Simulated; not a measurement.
Values are calculated unless marked as measured or tabulated.
Dispersion coefficients C6 (hartree bohr^6) between ground-configuration atoms and ions, from the Casimir-Polder integral (3/pi) of alpha_A(iw) alpha_B(iw). Level of theory: scalar-relativistic Kohn-Sham, exchange-only LDA, spin-unpolarised, spherical densities, finite nucleus; Fermi nuclear charge, rms radius of each element as measured or else 0.836 A^(1/3) + 0.57 fm (a radial shooting solver on a logarithmic mesh with Libxc functionals). Response by self-consistent Sternheimer equations with the Hartree and adiabatic exchange-only LDA kernel, the relativistic mass of each level held fixed and spin-orbit coupling left out. For heavy and open-shell atoms this level of theory can miss by tens of per cent.

C6,Cs+,Cm+,Cm,Sc+,Co3+,Zn2+,Tl,As2+
Cs+,147.3,,,,,,,
Cm+,312.0,784.4,,,,,,
Cm,481.3,1314,2322,,,,,
Sc+,193.1,524.0,914.1,362.3,,,,
Co3+,24.57,46.77,68.45,27.45,4.861,,,
Zn2+,34.00,67.18,100.2,40.20,6.403,8.552,,
Tl,342.8,920.6,1620,637.9,49.78,72.35,1134,
As2+,80.93,176.7,276.2,110.8,13.19,18.40,195.9,44.77

Static polarisabilities (bohr^3): Cs+ ([Xe]) 16.80, Cm+ ([Rn] 5f7 7s2) 65.56, Cm ([Rn] 5f7 6d1 7s2) 167.3, Sc+ ([Ar] 3d1 4s1) 54.46, Co3+ ([Ar] 3d6) 1.995, Zn2+ ([Ar] 3d10) 3.143, Tl ([Hg] 6p1) 111.0, As2+ ([Ar] 3d10 4s2 4p1) 10.14. The combination rule 2 Ca Cb / ((alpha_b/alpha_a) Ca + (alpha_a/alpha_b) Cb) gives 1621 for Cm-Tl, against 1620 from the integral.

Cost: 8 timed runs behind this took 0.36 to 4.1 s of wall time each (median 0.77 s), on one thread (processor not recorded).
